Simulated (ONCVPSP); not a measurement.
Pseudopotential generation for protactinium: ONCV, PBEsol, fully relativistic.

Pa, optimised norm-conserving Vanderbilt (ONCV), made with ONCVPSP 4.0.1 (PBEsol, fully relativistic). Core [Xe] 4f14 5d10, reference 5f1 6s2 6p6 6d2 7s2. Waves: 6s+7s: rc 2.55 bohr, ncon 4, nbas 8, qcut 4.8 1/bohr, 2 projectors; 6p: rc 2.85 bohr, ncon 3, nbas 6, qcut 5.8 1/bohr, 3 projectors, debl 1.5 Ha; 6d: rc 3.65 bohr, ncon 5, nbas 9, qcut 4.1 1/bohr, 2 projectors, debl 0.4 Ha; 5f: rc 1.85 bohr, ncon 4, nbas 9, qcut 10.5 1/bohr, 2 projectors, debl 1 Ha. Local part: polynomial inside 1.20 bohr (lpopt 5, dvloc0 0 Ha). Core correction: none.

Open shells are filled in proportion to 2j + 1.

(1) Estimate the cutoffs (Ha) at which the residual kinetic energy of the hardest occupied pseudo-wave falls to 1 and 0.1 mHa per electron.

(2) What does a ghost test show?

(3) Which valence shell sets the plane-wave cutoff?

(4) Tests: 5f2 6s2 6p6 6d1 7s2; 5f2 6s2 6p6 6d1 7s1; 5f2 6s2 6p6 6d1 7s0; 5f2 6s2 6p6 6d0 7s2. Which has the largest error in its energy relative to the reference configuration, and how large is it?

## Answers

(1) 38 Ha and 43 Ha.

(2) Ghosts flagged at negative energy: s at -186.9 eV; GHOST(+) flagged for p3/2 at 9.9 eV, d5/2 at 28.0 eV, d3/2 at 38.4 eV, p1/2 at 54.7 eV. A true bound ghost makes a file unfit for plane-wave use.

(3) 5f: 38 Ha for 1 mHa per electron, against 8 Ha for 6s.

(4) 5f2 6s2 6p6 6d1 7s0, with +61 meV (all-electron minus pseudo) on +17.61 eV.

Cost: the ONCVPSP run behind this took 10 s (wall time) on one thread (processor not recorded).
